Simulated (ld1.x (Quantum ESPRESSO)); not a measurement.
# Which change was made? (Fm, RRKJ)

- Element: Fm
- Generator: ld1.x (Quantum ESPRESSO) 7.5
- Type: norm-conserving RRKJ (Kleinman–Bylander form)
- Functional: PBE
- Relativity: scalar-relativistic
- Frozen core: [Xe] 4f14
- Valence charge: 32
- Reference configuration: 5d10 5f11 6s2 6p6 6d1 7s2 7p0
- Partial waves: 6s (bound): rc 1.95 bohr; 5d (bound): rc 1.10 bohr; 5f (bound): rc 1.00 bohr; 6p (bound): rc 2.10 bohr
- Local potential: the p channel
- Core correction: none

Occupied shells without a wave of their own: 6d, 7s. They enter only through the test configuration that unscreens the potential.

Cutoffs, loose and tight: the cutoffs (Ry, on a coarse ladder) from which the occupation-weighted sum of valence levels, in a spherical-Bessel basis at the reference potential, stays within 10 and 1 mRy of its value at 400 Ry. They do not see the model core or the augmentation charge, which bear on the density cutoff. Test errors are all-electron minus pseudo excitation energies from the reference, over the configurations 5d10 5f12 6s2 6p6 6d0 7s2 7p0; 5d10 5f12 6s2 6p6 6d0 7s1 7p0; 5d10 5f12 6s2 6p6 6d0 7s0 7p0; 5d10 5f11 6s2 6p6 6d1 7s1 7p0; 5d9 5f12 6s2 6p6 6d0 7s2 7p0; 5d10 5f12 6s2 6p6 6d0 7s0 7p2; 5d10 5f12 6s2 6p6 6d0 7s1 7p1; variants that change the core or the reference have their own tests. The largest error is taken over the tests solved by every variant that gives reliable tests at all, those not shown here included: 5d10 5f11 6s2 6p6 6d1 7s1 7p0; 5d10 5f12 6s2 6p6 6d0 7s0 7p0; 5d10 5f12 6s2 6p6 6d0 7s1 7p0; 5d10 5f12 6s2 6p6 6d0 7s2 7p0; 5d9 5f12 6s2 6p6 6d0 7s2 7p0.

The base gives: outcome: generated, misses its reference levels by 1.16 eV; cutoff, loose: 180 Ry; cutoff, tight: 300 Ry; bound ghosts: none; largest test error (meV): +1305.

**Question.** After one change the result is: outcome: failed: run_pseudo: Errors in PS-KS equation. Which change was it?
A. wave 6p (bound): rc 2.10 bohr becomes 6p (bound): rc 3.12 bohr
B. local potential the s channel
C. reference 5d10 5f11.5 6s2 6p6 6d0.5 7s2 7p0
D. type PAW; waves now 6s (bound): rcut 1.70, rcutus 1.95 bohr; 7s (bound): rcut 1.70, rcutus 1.95 bohr; 6p (bound): rcut 2.05, rcutus 2.10 bohr; 7p (bound): rcut 2.05, rcutus 2.10 bohr; 5d (bound): rcut 0.95, rcutus 1.10 bohr; 6d (bound): rcut 0.95, rcutus 1.10 bohr; 5f (bound): rcut 0.85, rcutus 1.00 bohr; 5f channel at 1.35 Ry: rcut 0.85, rcutus 1.00 bohr; local potential all-electron potential smoothed inside 1.50 bohr (lloc = -1); core correction a·sin(br)/r model core, default radius (ld1.x builds one for every PAW set, though the input has nlcc=.false.); augmentation BG, radius 0.95 bohr
E. core [Xe] 4f14 5d10 6s2, valence charge 20; reference 5f12 6p6 6d0 7s2 7p0; waves now 6p (bound): rc 2.30 bohr; 6d (bound): rc 3.30 bohr; 5f (bound): rc 1.40 bohr; 7s (bound): rc 3.15 bohr; local potential the s channel; core correction Bessel-smoothed model core, default radius (core density twice the valence density)

**Answer.** C. The others give: type PAW; waves now 6s (bound): rcut 1.70, rcutus 1.95 bohr; 7s (bound): rcut 1.70, rcutus 1.95 bohr; 6p (bound): rcut 2.05, rcutus 2.10 bohr; 7p (bound): rcut 2.05, rcutus 2.10 bohr; 5d (bound): rcut 0.95, rcutus 1.10 bohr; 6d (bound): rcut 0.95, rcutus 1.10 bohr; 5f (bound): rcut 0.85, rcutus 1.00 bohr; 5f channel at 1.35 Ry: rcut 0.85, rcutus 1.00 bohr; local potential all-electron potential smoothed inside 1.50 bohr (lloc = -1); core correction a·sin(br)/r model core, default radius (ld1.x builds one for every PAW set, though the input has nlcc=.false.); augmentation BG, radius 0.95 bohr → outcome: failed: new_paw_hamiltonian: negative rho | core [Xe] 4f14 5d10 6s2, valence charge 20; reference 5f12 6p6 6d0 7s2 7p0; waves now 6p (bound): rc 2.30 bohr; 6d (bound): rc 3.30 bohr; 5f (bound): rc 1.40 bohr; 7s (bound): rc 3.15 bohr; local potential the s channel; core correction Bessel-smoothed model core, default radius (core density twice the valence density) → outcome: generated; cutoff, loose: 110 Ry; cutoff, tight: 160 Ry; bound ghosts: none; largest test error (meV): -1693 | wave 6p (bound): rc 2.10 bohr becomes 6p (bound): rc 3.12 bohr → outcome: failed: the pseudo-atom did not reach self-consistency | local potential the s channel → outcome: generated, misses its reference levels by 1.65 eV; cutoff, loose: 180 Ry; cutoff, tight: 300 Ry; bound ghosts: none; largest test error (meV): no test is counted, since the test run did not reproduce the reference configuration.

Run times: 6 timed runs behind this (3 unconverged or failed) lasted 1.1 to 13 s of wall time each (median 4.8 s), on one thread (processor not recorded).
